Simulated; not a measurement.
Q: These are the eigenvalues of the occupied orbitals of an atom or ion with whole-number occupations (Ry). Method: scalar-relativistic Kohn-Sham, XLYP, spin-polarised, spherical densities, point nucleus; computed with a radial shooting solver on a logarithmic mesh with Libxc functionals.

1s down: -10513.53
1s up: -10513.53
2s up: -2033.241
2s down: -2033.240
2p up: -1630.032
2p down: -1630.031
3s up: -528.2145
3s down: -528.1820
3p up: -418.5649
3p down: -418.5300
3d up: -336.4577
3d down: -336.4300
4s up: -142.4537
4s down: -142.4329
4p up: -106.8237
4p down: -106.8067
4d up: -75.54744
4d down: -75.52832
4f up: -43.92039
4f down: -43.88948
5s up: -34.46755
5s down: -34.37088
5p up: -23.06067
5p down: -22.93766
5d up: -12.35085
5d down: -12.21063
6s up: -6.62355
6s down: -6.50870
6p up: -3.92598
6p down: -3.84697
5f up: -2.60764
5f down: -2.47573

Which element is it, and in what charge state? The configuration may be excited. Open shells, if any, are filled with parallel spins first.

A: Z = 100, fermium, charge +3: Fm3+ in [Rn] 5f11. The list shows which subshells hold electrons but not how many an open one holds; the 1s level, -5256.8 hartree, gives Z - s = 102.5 by -(Z - s)^2/2, which with screening and relativity narrows Z to a few neighbours, and the depths of the outer levels then fix element, charge and occupations together.

Time and hardware: the run behind this needed 0.58 s of wall time on one thread (processor not recorded).
